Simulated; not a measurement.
Reactions of BClFH$_{2}$NZn, SMILES `[NH2][Zn][B](F)Cl`.

Isolated molecules relaxed with PBE0-D4/def2-TZVP; ΔE leaves out vibrations. CBS: MP2 limit from def2 TZ/QZ plus the TZ coupled-cluster correction, frozen cores. This one scheme is used for every species, atoms too. For atomizations the MP2-based limit and the directly extrapolated one differ by several kJ/mol either way, and by 10 to 25 for some Ge, Se and Sn compounds, so smaller differences from it don't rank the levels. DFT in def2-TZVPP. Open shells (•) are unrestricted, without spin–orbit coupling. Spin–orbit coupling would lower the free atoms: a little for B, Cl, F. Bonds to Se, Zn are less sure, by a few kJ/mol each and by 10 to 20 or more in all where they break to atoms, as the def2 sets lack core-valence functions. Scalar relativity is left out up to krypton. One conformer a species, not always the lowest.

```
                                                               reaction  PBE-D4 (kJ/mol)  CCSD(T)/CBS(def2) (kJ/mol)
`[NH2][Zn][B](F)Cl` + `O[SiH2]OCF` → `[NH2][Zn][O]CF` + `O[SiH2]B(F)Cl`               66                          68
               `[NH2][Zn][B](F)Cl` + `CCl` → `FB(Cl)CCl` + `[NH2][ZnH]`               -1                          -5
         `[NH2][Zn][B](F)Cl` + silanol → `FB(Cl)O[SiH3]` + `[NH2][ZnH]`             -126                        -138
         `[NH2][Zn][B](F)Cl` + `CC(C)N` → `CC(C)NB(F)Cl` + `[NH2][ZnH]`             -128                        -134
               `[NH2][Zn][B](F)Cl` + `NS` → `NB(F)Cl` + `[NH2][Zn][SH]`             -307                        -330
      `[NH2][Zn][B](F)Cl` + `B[Se]C` → `C[Se]B(F)Cl` + `[BH2][Zn][NH2]`               49                          46
               `[NH2][Zn][B](F)Cl` + `C=N` → `C=NB(F)Cl` + `[NH2][ZnH]`              -79                         -75
                  `[NH2][Zn][B](F)Cl` + HCl → `FB(Cl)Cl` + `[NH2][ZnH]`              -80                         -81
`[NH2][Zn][B](F)Cl` + `COBO[SiH3]` → `[NH2][Zn][O][SiH3]` + `COBB(F)Cl`               98                          86
            `[NH2][Zn][B](F)Cl` → B• + Cl• + F• + 2 H• + N• + Zn (atom)             2339                        2251
```

Largest T1 diagnostic: 0.017, for Zn (atom).

Wall-clock times of runs on species here (2 to 15 atoms): PBE0-D4/def2-TZVPP single point (24 runs), 0.2 to 8.1 s each on 2 to 4 threads, plus one NVIDIA H100 GPU for one of the runs; PBE-D4/def2-TZVPP single point (24 runs), 0.25 to 4.4 s each on 2 to 4 threads, plus one NVIDIA H100 GPU for one of the runs; CCSD(T)/def2-TZVPP single point (18 runs), 0.25 s to 3.5 min each on 2 to 4 threads, plus one NVIDIA H100 GPU for 3 of the runs; PBE0-D4/def2-TZVP vibrational analysis (22 runs), 1.5 s to 3.7 min each on 2 to 4 threads, plus one NVIDIA H100 GPU for one of the runs. They ran on various AMD EPYC, Arm Neoverse and Intel Xeon processors (where recorded). Some hosts and some GPUs were shared, and the program was a development build.
